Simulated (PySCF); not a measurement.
PySCF job for H4OS2Si, SMILES S[SiH](S)O, B3LYP/def2-TZVP. Geometry: PBE-D3(BJ)/def2-SVP. One conformer was computed; it need not be the lowest.

```python
import numpy as np
from pyscf import gto, scf, dft, lo
from pyscf.data import radii
from pyscf.prop.polarizability import rks as pol

mol = gto.M(
    atom='''
    Si   -0.59632867   -0.01165181    0.05265595
    O    -0.91910560    0.10135099    1.69657043
    S     0.51155782    1.62139327   -0.81748383
    S     0.71493264   -1.69332634   -0.12692937
    H    -1.89061986   -0.11267498   -0.70779303
    H    -1.60210768    0.75399563    1.93474756
    H    -0.59798056    2.17259118   -1.38577793
    H     0.16830689   -2.31066504    0.95968778
    ''',
    basis='def2-TZVP',
    charge=0,
    spin=0,
    max_memory=1600,
    verbose=4,
)
mf = dft.RKS(mol, xc='b3lyp').density_fit(auxbasis='def2-universal-jkfit')
mf.grids.level = 3
mf.conv_tol = 1e-10
mf.max_cycle = 100
mf.kernel()
mf.analyze()

# [left out here: the lines that compute and print the populations, bond orders and multipoles]
```

Log of the run:

```
PySCF version 2.14.0

[INPUT] verbose = 4
[INPUT] num. atoms = 8
[INPUT] num. electrons = 58
[INPUT] charge = 0
[INPUT] spin (= nelec alpha-beta = 2S) = 0
[INPUT] symmetry False subgroup None
[INPUT] Mole.unit = angstrom
[INPUT] Symbol           X                Y                Z      unit          X                Y                Z       unit  Magmom
[INPUT]  1 Si    -0.596328670000  -0.011651810000   0.052655950000 AA   -1.126897866526  -0.022018729755   0.099505324329 Bohr   0.0
[INPUT]  2 O     -0.919105600000   0.101350990000   1.696570430000 AA   -1.736857863554   0.191525613554   3.206053463736 Bohr   0.0
[INPUT]  3 S      0.511557820000   1.621393270000  -0.817483830000 AA    0.966704176680   3.063989220513  -1.544820549961 Bohr   0.0
[INPUT]  4 S      0.714932640000  -1.693326340000  -0.126929370000 AA    1.351026887112  -3.199923022112  -0.239861746464 Bohr   0.0
[INPUT]  5 H     -1.890619860000  -0.112674980000  -0.707793030000 AA   -3.572753741064  -0.212924853291  -1.337534979576 Bohr   0.0
[INPUT]  6 H     -1.602107680000   0.753995630000   1.934747560000 AA   -3.027544737262   1.424845239819   3.656143008571 Bohr   0.0
[INPUT]  7 H     -0.597980560000   2.172591180000  -1.385777930000 AA   -1.130019486214   4.105602310846  -2.618740757167 Bohr   0.0
[INPUT]  8 H      0.168306890000  -2.310665040000   0.959687780000 AA    0.318053926977  -4.366524091207   1.813547069292 Bohr   0.0

nuclear repulsion = 278.543312944344
number of shells = 66
number of NR pGTOs = 267
number of NR cGTOs = 166
basis = def2-TZVP
ecp = {}


[settings echo left out]
init E= -1163.91089232571
  HOMO = -0.300879203801122  LUMO = -0.0436259740403497  gap/eV = 7.00022
cycle= 1 E= -1163.61671257957  delta_E= 0.294  |g|= 0.813  |ddm|= 2.18
  HOMO = -0.184988457909685  LUMO = -0.00844422489373035  gap/eV = 4.80401
cycle= 2 E= -1163.33032711298  delta_E= 0.286  |g|= 1.47  |ddm|= 1.37
  HOMO = -0.260449960600246  LUMO = -0.0102786362108184  gap/eV = 6.80751
cycle= 3 E= -1163.73694829757  delta_E= -0.407  |g|= 0.129  |ddm|= 0.973
  HOMO = -0.276872902161849  LUMO = -0.0129653748823498  gap/eV = 7.18129
cycle= 4 E= -1163.74022951256  delta_E= -0.00328  |g|= 0.066  |ddm|= 0.166
  HOMO = -0.272456234907929  LUMO = -0.0112190401529639  gap/eV = 7.10863
cycle= 5 E= -1163.74128196578  delta_E= -0.00105  |g|= 0.00945  |ddm|= 0.0591
  HOMO = -0.271651606541663  LUMO = -0.0105235338918338  gap/eV = 7.10566
cycle= 6 E= -1163.74130302469  delta_E= -2.11e-05  |g|= 0.00441  |ddm|= 0.0116
  HOMO = -0.271869940361499  LUMO = -0.0107056677009371  gap/eV = 7.10664
cycle= 7 E= -1163.74130852794  delta_E= -5.5e-06  |g|= 0.000821  |ddm|= 0.00402
  HOMO = -0.271838086289929  LUMO = -0.010688553585012  gap/eV = 7.10624
cycle= 8 E= -1163.74130870791  delta_E= -1.8e-07  |g|= 0.00025  |ddm|= 0.000835
  HOMO = -0.271843291378736  LUMO = -0.0106888273093672  gap/eV = 7.10637
cycle= 9 E= -1163.74130872678  delta_E= -1.89e-08  |g|= 4.38e-05  |ddm|= 0.000222
  HOMO = -0.271845098313468  LUMO = -0.0106903330814518  gap/eV = 7.10638
cycle= 10 E= -1163.74130872727  delta_E= -4.85e-10  |g|= 1.25e-05  |ddm|= 4.09e-05
  HOMO = -0.271845313032413  LUMO = -0.0106904558761573  gap/eV = 7.10639
cycle= 11 E= -1163.74130872731  delta_E= -4.23e-11  |g|= 2.97e-06  |ddm|= 1.09e-05
  HOMO = -0.27184534289227  LUMO = -0.0106903573146574  gap/eV = 7.10639
Extra cycle  E= -1163.74130872731  delta_E= 3.18e-12  |g|= 3.85e-06  |ddm|= 5.55e-06
converged SCF energy = -1163.74130872731
**** SCF Summaries ****
Total Energy =                       -1163.741308727307796
Nuclear Repulsion Energy =             278.543312944344336
One-electron Energy =                -2163.148738956464967
Two-electron Energy =                  720.864117284812892
Two-electron Coulomb Energy =          803.374458397947819
DFT Exchange-Correlation Energy =      -82.510341113134928
HOMO-LUMO gap [eV] =                     7.106389123599950
**** MO energy ****
MO #1   energy= -88.8611598188624  occ= 2
MO #2   energy= -88.8586846539574  occ= 2
MO #3   energy= -66.1763556912819  occ= 2
MO #4   energy= -19.1472595605064  occ= 2
MO #5   energy= -7.93955810162312  occ= 2
MO #6   energy= -7.93722703277348  occ= 2
MO #7   energy= -5.90203036526612  occ= 2
MO #8   energy= -5.89964630185219  occ= 2
MO #9   energy= -5.89868553082921  occ= 2
MO #10  energy= -5.89656758904848  occ= 2
MO #11  energy= -5.89495348336469  occ= 2
MO #12  energy= -5.89244446648789  occ= 2
MO #13  energy= -5.32991695899741  occ= 2
MO #14  energy= -3.68923960602625  occ= 2
MO #15  energy= -3.68836218406262  occ= 2
MO #16  energy= -3.68710457396326  occ= 2
MO #17  energy= -1.01640414739247  occ= 2
MO #18  energy= -0.750856573859229 occ= 2
MO #19  energy= -0.726973652541862 occ= 2
MO #20  energy= -0.558358783376676 occ= 2
MO #21  energy= -0.483254346479455 occ= 2
MO #22  energy= -0.437621438917413 occ= 2
MO #23  energy= -0.405929649603468 occ= 2
MO #24  energy= -0.38412698005988  occ= 2
MO #25  energy= -0.366527322748177 occ= 2
[...]
MO #151 energy= 6.35211877044284   occ= 0
MO #152 energy= 6.44903571750927   occ= 0
MO #153 energy= 6.52910650628234   occ= 0
MO #154 energy= 6.55323056028473   occ= 0
MO #155 energy= 6.83146779290372   occ= 0
MO #156 energy= 6.97898147496444   occ= 0
MO #157 energy= 8.83997912364386   occ= 0
MO #158 energy= 8.85255906409853   occ= 0
MO #159 energy= 8.9086480925184    occ= 0
MO #160 energy= 8.93671888701784   occ= 0
MO #161 energy= 9.0520264093642    occ= 0
MO #162 energy= 9.17462972035133   occ= 0
MO #163 energy= 11.089791260317    occ= 0
MO #164 energy= 18.6256066100293   occ= 0
MO #165 energy= 18.6871340669007   occ= 0
MO #166 energy= 43.4012104227744   occ= 0
 ** Mulliken pop on meta-lowdin orthogonal AOs  **
 ** Mulliken pop  **
pop of  0 Si 1s           1.99999
pop of  0 Si 2s           1.99966
pop of  0 Si 3s           0.99216
pop of  0 Si 4s           0.00709
pop of  0 Si 5s           0.00033
pop of  0 Si 2px          1.99986
pop of  0 Si 2py          1.99986
pop of  0 Si 2pz          1.99986
pop of  0 Si 3px          0.76759
pop of  0 Si 3py          0.64637
pop of  0 Si 3pz          0.56608
pop of  0 Si 4px          0.01320
pop of  0 Si 4py          0.01146
pop of  0 Si 4pz          0.01083
pop of  0 Si 5px          0.00055
pop of  0 Si 5py          0.00040
pop of  0 Si 5pz          0.00203
pop of  0 Si 6px          0.00007
pop of  0 Si 6py          0.00005
pop of  0 Si 6pz          0.00018
pop of  0 Si 3dxy         0.01195
pop of  0 Si 3dyz         0.01422
pop of  0 Si 3dz^2        0.01274
pop of  0 Si 3dxz         0.01561
pop of  0 Si 3dx2-y2      0.01225
pop of  0 Si 4dxy         0.00222
pop of  0 Si 4dyz         0.00168
pop of  0 Si 4dz^2        0.00288
pop of  0 Si 4dxz         0.00323
pop of  0 Si 4dx2-y2      0.00171
pop of  0 Si 4f-3         0.00040
pop of  0 Si 4f-2         0.00093
pop of  0 Si 4f-1         0.00084
pop of  0 Si 4f+0         0.00151
pop of  0 Si 4f+1         0.00096
pop of  0 Si 4f+2         0.00044
pop of  0 Si 4f+3         0.00144
pop of  1 O 1s            1.99995
pop of  1 O 2s            1.65918
pop of  1 O 3s            0.00383
pop of  1 O 4s            0.00117
pop of  1 O 5s            0.00013
pop of  1 O 2px           1.68738
pop of  1 O 2py           1.70467
pop of  1 O 2pz           1.66195
pop of  1 O 3px           0.00518
pop of  1 O 3py           0.00494
pop of  1 O 3pz           0.00418
pop of  1 O 4px           0.00027
pop of  1 O 4py           0.00027
pop of  1 O 4pz           0.00149
pop of  1 O 3dxy          0.00339
pop of  1 O 3dyz          0.00179
pop of  1 O 3dz^2         0.00466
pop of  1 O 3dxz          0.00171
pop of  1 O 3dx2-y2       0.00075
pop of  1 O 4dxy          0.00021
pop of  1 O 4dyz          0.00028
pop of  1 O 4dz^2         0.00058
pop of  1 O 4dxz          0.00026
pop of  1 O 4dx2-y2       0.00005
pop of  1 O 4f-3          0.00021
pop of  1 O 4f-2          0.00017
pop of  1 O 4f-1          0.00008
pop of  1 O 4f+0          0.00028
pop of  1 O 4f+1          0.00015
pop of  1 O 4f+2          0.00005
pop of  1 O 4f+3          0.00018
pop of  2 S 1s            1.99999
pop of  2 S 2s            1.99968
pop of  2 S 3s            1.73325
pop of  2 S 4s            0.00275
pop of  2 S 5s            0.00021
pop of  2 S 2px           1.99987
pop of  2 S 2py           1.99987
pop of  2 S 2pz           1.99989
pop of  2 S 3px           1.41719
pop of  2 S 3py           1.44574
pop of  2 S 3pz           1.64931
pop of  2 S 4px           0.00323
pop of  2 S 4py           0.00607
pop of  2 S 4pz           0.00439
pop of  2 S 5px           0.00048
pop of  2 S 5py           0.00045
pop of  2 S 5pz           0.00028
pop of  2 S 6px           0.00021
pop of  2 S 6py           0.00024
pop of  2 S 6pz           0.00022
pop of  2 S 3dxy          0.00977
pop of  2 S 3dyz          0.00395
pop of  2 S 3dz^2         0.00368
pop of  2 S 3dxz          0.00790
pop of  2 S 3dx2-y2       0.00647
pop of  2 S 4dxy          0.00069
pop of  2 S 4dyz          0.00025
pop of  2 S 4dz^2         0.00027
pop of  2 S 4dxz          0.00052
pop of  2 S 4dx2-y2       0.00026
pop of  2 S 4f-3          0.00008
pop of  2 S 4f-2          0.00087
pop of  2 S 4f-1          0.00041
pop of  2 S 4f+0          0.00032
pop of  2 S 4f+1          0.00012
pop of  2 S 4f+2          0.00037
pop of  2 S 4f+3          0.00019
pop of  3 S 1s            1.99999
pop of  3 S 2s            1.99968
pop of  3 S 3s            1.72563
pop of  3 S 4s            0.00244
pop of  3 S 5s            0.00019
pop of  3 S 2px           1.99989
pop of  3 S 2py           1.99986
pop of  3 S 2pz           1.99987
pop of  3 S 3px           1.65493
pop of  3 S 3py           1.37296
pop of  3 S 3pz           1.48017
pop of  3 S 4px           0.00215
pop of  3 S 4py           0.00675
pop of  3 S 4pz           0.00526
pop of  3 S 5px           0.00034
pop of  3 S 5py           0.00036
pop of  3 S 5pz           0.00026
pop of  3 S 6px           0.00026
pop of  3 S 6py           0.00020
pop of  3 S 6pz           0.00021
pop of  3 S 3dxy          0.00994
pop of  3 S 3dyz          0.00466
pop of  3 S 3dz^2         0.00599
pop of  3 S 3dxz          0.00797
pop of  3 S 3dx2-y2       0.00348
pop of  3 S 4dxy          0.00036
pop of  3 S 4dyz          0.00068
pop of  3 S 4dz^2         0.00022
pop of  3 S 4dxz          0.00023
pop of  3 S 4dx2-y2       0.00047
pop of  3 S 4f-3          0.00031
pop of  3 S 4f-2          0.00031
pop of  3 S 4f-1          0.00075
pop of  3 S 4f+0          0.00007
pop of  3 S 4f+1          0.00023
pop of  3 S 4f+2          0.00015
pop of  3 S 4f+3          0.00065
pop of  4 H 1s            1.11657
pop of  4 H 2s            0.00379
pop of  4 H 3s            0.00175
pop of  4 H 2px           0.00351
pop of  4 H 2py           0.00027
pop of  4 H 2pz           0.00135
pop of  5 H 1s            0.63401
pop of  5 H 2s            0.00674
pop of  5 H 3s            0.00568
pop of  5 H 2px           0.00118
pop of  5 H 2py           0.00121
pop of  5 H 2pz           0.00121
pop of  6 H 1s            0.88272
pop of  6 H 2s            0.00714
pop of  6 H 3s            0.00135
pop of  6 H 2px           0.00268
pop of  6 H 2py           0.00114
pop of  6 H 2pz           0.00143
pop of  7 H 1s            0.87239
pop of  7 H 2s            0.00787
pop of  7 H 3s            0.00145
pop of  7 H 2px           0.00115
pop of  7 H 2py           0.00117
pop of  7 H 2pz           0.00291
 [note: PySCF takes these on meta-Lowdin orbitals]
 ** Mulliken atomic charges  **
charge of    0Si =      0.89736
charge of    1O =     -0.74938
charge of    2S =     -0.29942
charge of    3S =     -0.28786
charge of    4H =     -0.12725
charge of    5H =      0.34996
charge of    6H =      0.10354
charge of    7H =      0.11305
Dipole moment(X, Y, Z, Debye): -2.45288,  0.85287,  0.36158
Mulliken charges [ 0.5375 -0.5138 -0.2903 -0.2926 -0.0552  0.3162  0.1428  0.1552] spin [0. 0. 0. 0. 0. 0. 0. 0.]
lowdin charges [-0.3669 -0.1546  0.1287  0.1472 -0.0519  0.1821  0.0527  0.0627] spin [0. 0. 0. 0. 0. 0. 0. 0.]
meta_lowdin charges [ 0.8974 -0.7494 -0.2994 -0.2879 -0.1272  0.35    0.1035  0.1131] spin [0. 0. 0. 0. 0. 0. 0. 0.]
IAO charges [ 1.0046 -0.7949 -0.3141 -0.3028 -0.1623  0.3664  0.0964  0.1068] spin [0. 0. 0. 0. 0. 0. 0. 0.]
bond order Si1-O2: Mayer 1.157, Wiberg (Lowdin) 1.668
bond order Si1-S3: Mayer 1.146, Wiberg (Lowdin) 1.635
bond order Si1-S4: Mayer 1.166, Wiberg (Lowdin) 1.647
bond order Si1-H5: Mayer 0.907, Wiberg (Lowdin) 0.920
bond order Si1-H6: Mayer 0.029, Wiberg (Lowdin) 0.107
bond order O2-H6: Mayer 0.877, Wiberg (Lowdin) 1.011
bond order S3-H7: Mayer 0.944, Wiberg (Lowdin) 1.009
bond order S4-H8: Mayer 0.940, Wiberg (Lowdin) 1.001
dipole / D [-2.4529  0.8529  0.3616] traceless quadrupole (Buckingham) / D A [[ 1.0559 -5.1737 -1.7408]
 [-5.1737  1.4447 -2.2699]
 [-1.7408 -2.2699 -2.5007]]
ESP charges [ 0.3653 -0.5975 -0.2227 -0.2452 -0.0772  0.4155  0.1549  0.207 ]
Isotropic polarizability 66.7492666471
Polarizability anisotropy 17.4507225399
 [note: both in bohr^3. This anisotropy is taken from the diagonal elements only, so it depends on the axes; the off-diagonal elements (xy -3.33, xz -4.12, yz -8.27) make the true, rotation-invariant anisotropy larger]
```

The calculation finished and met its thresholds.

Cost: around 40 core-seconds (rough).
